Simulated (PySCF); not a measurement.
Ga(H)2(OH)(AsH3) (AsGaH6O), SMILES [AsH3].[OH][GaH2] (of its parts, which are bonded in the computed structure), neutral, multiplicity 1. Atoms are numbered in the order given.

```xyz
9

Ga    -0.9162    -0.1687     0.9274
H     -0.2976    -1.2058     1.9356
H     -2.2153    -0.3564     0.0744
O     -0.4331     1.5736     1.1168
H      0.2113     1.7174     1.8163
As     0.9055    -0.2249    -1.1091
H      2.2768     0.2584    -0.6922
H      0.6251     0.8912    -2.0876
H      1.3867    -1.2406    -2.1297
```
Charge 0, spin multiplicity 1.

Geometry: PBE0-D3(BJ)/def2-SVP. The structure was generated by enumeration; whether it is a known compound was not checked.

The numbers are results of HF/def2-TZVP (PySCF), not measurements.

ESP charges are fitted to the potential on shells at 1.4 to 2.0 van der Waals radii. Atomic charges (e):

```tsv
atom	ESP fit	Löwdin	Mulliken
Ga1	0.79	-0.02	0.62
H2	-0.30	-0.13	-0.16
H3	-0.26	-0.13	-0.15
O4	-0.80	-0.31	-0.75
H5	0.38	0.15	0.32
As6	0.08	0.52	-0.07
H7	0.03	-0.03	0.06
H8	0.05	-0.02	0.08
H9	0.02	-0.03	0.06
```
